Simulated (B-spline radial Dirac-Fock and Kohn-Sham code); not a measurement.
**Core and valence levels of No⁹⁰⁺**

System: nobelium as No⁹⁰⁺, configuration 1s2 2s2 2p6 3s2; nuclear rms radius 5.8989 fm (A = 259).

Model: Dirac-Fock ΔSCF + Breit + QED. Program: a radial atomic solver. No correlation. Energies are counted from the vacuum level.

All terms are in eV, carry their sign (relaxation lowers the binding energy) and add up to the binding energy; ⟨r⟩ is the mean radius of the orbital in the initial state.

```
  subshell  −ε (Koopmans)  relaxation    Gaunt  retardation      QED  binding energy  ⟨r⟩ (bohr)
    K (1s)       160233.8      -35.22  -728.81        62.71  -373.90        159158.6       0.012
   L1 (2s)        38756.7       -4.95   -90.75         6.67   -68.56         38599.1       0.047
L2 (2p1/2)        37909.3       -8.34  -153.85        10.59   -10.27         37747.4       0.038
L3 (2p3/2)        31241.7       -4.51   -86.56        22.35   -10.77         31162.3       0.049
   M1 (3s)        15669.4       -0.34   -24.73         2.80   -18.53         15628.6       0.117
```

For the deepest level, K (1s), the Breit terms make up -0.419 % of the binding energy, QED -0.235 % and orbital relaxation -0.022 %.

Going to the tabulated ground configuration of the next ion removes an electron from M1 (3s), computed at 15628.6 eV. NIST lists 15600 ± 300 eV as the ionisation energy of this species (theoretical), -28.57 eV from the computed value, within the stated uncertainty.
